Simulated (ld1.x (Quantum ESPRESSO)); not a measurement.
**Scattering properties, PAW potential for Lu**

Lu (Z = 71), PAW, made with ld1.x (Quantum ESPRESSO) 7.5 (LDA (PZ), scalar-relativistic). Core [Kr] 4d10, reference 4f14 5s2 5p6 5d1 6s2 6p0. Waves: 5s (bound): rcut 1.50, rcutus 1.65 bohr; 6s (bound): rcut 1.50, rcutus 1.65 bohr; 5p (bound): rcut 2.25, rcutus 2.75 bohr; 6p (bound, empty): rcut 2.25, rcutus 2.75 bohr; 5d (bound): rcut 2.35, rcutus 2.85 bohr; 5d channel at 0.4 Ry: rcut 2.35, rcutus 2.85 bohr; 4f (bound): rcut 0.95, rcutus 1.15 bohr; 4f channel at -0.35 Ry: rcut 0.95, rcutus 1.15 bohr. Local part: all-electron potential smoothed inside 1.00 bohr (lloc = -1). Core correction: Bessel-smoothed model core, default radius (core density twice the valence density). Augmentation charge: GAUSS, radius 1.05 bohr.

The phase is arctan(r·u′/u) with u = r·R(r), unwrapped; energies in Ry, scanned from -6 to 5 Ry. A pole is an energy at which the radial function vanishes at the test radius. The pseudo phase is shifted by a multiple of π to meet the all-electron one at the reference energy, and phase errors are pseudo minus all-electron; the curves can meet again beyond the range given. Levels narrower than the energy grid can be missing from the lists of poles. Where the grid stepped over a known ghost or core level, its pole and its step of π were put in at the level’s energy.

Problem. For each channel, where are the poles, and over which energies does the pseudopotential scatter like the atom?

Solution.

```tsv
channel	radius (bohr)	reference energy (Ry)	poles, all-electron	poles, pseudo	unbroken range about the reference energy with phases within 0.05 rad	phase error 1 Ry above the reference energy (rad)
s	3.10	-0.35	-4.48, 1.35	-4.48, 1.35	below 3.9	-0.000
p	3.10	-0.10	-2.28, 2.60	-2.28, -0.37, 0.43	-0.2 to 0.0	-0.829
d	3.10	-0.14	0.38, 4.85	-3.80, 0.38, 4.96	above -3.8	-0.000
f	3.10	-0.72	-0.71, 3.05	-0.71, 3.05	the whole range	-0.000
```

Note: ghost state, extra bound levels that the all-electron valence spectrum of the same l lacks: d at -51.7 eV (s, p not tested). A true bound ghost makes a file unfit for plane-wave use. Its overlap operator is not positive definite in a basis up to 400 Ry (lowest eigenvalue s -0.03, p -1.26), so the file is unfit for use: the generalised eigenproblem breaks down once the basis is large enough, and its test numbers describe a broken file.

Phases in the s channel:

```csv
E (Ry),all-electron,pseudo
-6.00,1.428,1.428
-5.74,1.424,1.424
-5.48,1.419,1.419
-5.22,1.414,1.414
-4.96,1.407,1.407
-4.70,1.393,1.393
-4.44,-1.696,-1.696
-4.18,-1.737,-1.737
-3.92,-1.748,-1.748
-3.66,-1.758,-1.758
-3.40,-1.768,-1.768
-3.14,-1.779,-1.779
-2.88,-1.792,-1.792
-2.62,-1.808,-1.808
-2.36,-1.827,-1.827
-2.10,-1.851,-1.851
-1.84,-1.882,-1.882
-1.58,-1.924,-1.924
-1.32,-1.987,-1.987
-1.06,-2.087,-2.087
-0.80,-2.272,-2.272
-0.54,-2.676,-2.676
-0.28,-3.463,-3.463
-0.02,-4.093,-4.093
0.24,-4.377,-4.377
0.50,-4.519,-4.519
0.76,-4.602,-4.603
1.02,-4.659,-4.659
1.28,-4.702,-4.702
1.54,-4.737,-4.737
1.80,-4.768,-4.769
2.06,-4.797,-4.798
2.32,-4.827,-4.829
2.58,-4.860,-4.862
2.84,-4.899,-4.902
3.10,-4.948,-4.953
3.36,-5.016,-5.025
3.62,-5.122,-5.141
3.88,-5.314,-5.359
4.14,-5.726,-5.846
4.40,-6.502,-6.673
4.66,-7.118,-7.211
4.92,-7.400,-7.450
```

Time and hardware: the run behind this took 2 s (wall time) on one thread (processor not recorded).
